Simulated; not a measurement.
Reactions of H4NSb, SMILES `[NH2][SbH2]`.

Gas-phase electronic energies from the program, PBE0-D4/def2-TZVP geometries. CCSD(T)/CBS is the MP2 limit (def2-TZVPP, def2-QZVPP) plus CCSD(T) − MP2 in def2-TZVPP, frozen cores. This one scheme is used for every species. Double bonds are as drawn, so ΔE can hold a change between cis and trans. Elements past krypton have def2 core potentials. For Sb, Te outer-core shells are correlated without core-valence functions, which leaves a few kJ/mol of doubt a bond. One conformer a species, not always the lowest.

Question: Order these by ΔE at CCSD(T)/CBS, lowest first. (Estimate.)
A. `[NH2][SbH2]` + `CC(=N)O` → `C/C(O)=[N]\[SbH2]` + NH₃
B. `[NH2][SbH2]` + `OC(F)=C=N[SiH3]` → `[NH2][SbH][SiH3]` + `N=C=C(O)F`
C. `[NH2][SbH2]` + H₂Te → `[SbH2][TeH]` + NH₃
D. `[NH2][SbH2]` + `OC(O)=CF` → `[NH2][SbH][OH]` + `O/C=C\F`

Answer: C (-108.9 kJ/mol), D (-86.5 kJ/mol), A (-7.4 kJ/mol), B (+17.0 kJ/mol).

Largest T1 diagnostic: 0.015, for `C/C(O)=[N]\[SbH2]`.

Wall times of runs on species here: PBE0-D4/def2-TZVP vibrational analysis (11 runs), 1.5 s to 7.9 min each. They ran on 2 to 4 threads of various AMD EPYC, Arm Neoverse and Intel Xeon processors (where recorded). Some shared hosts; development build.
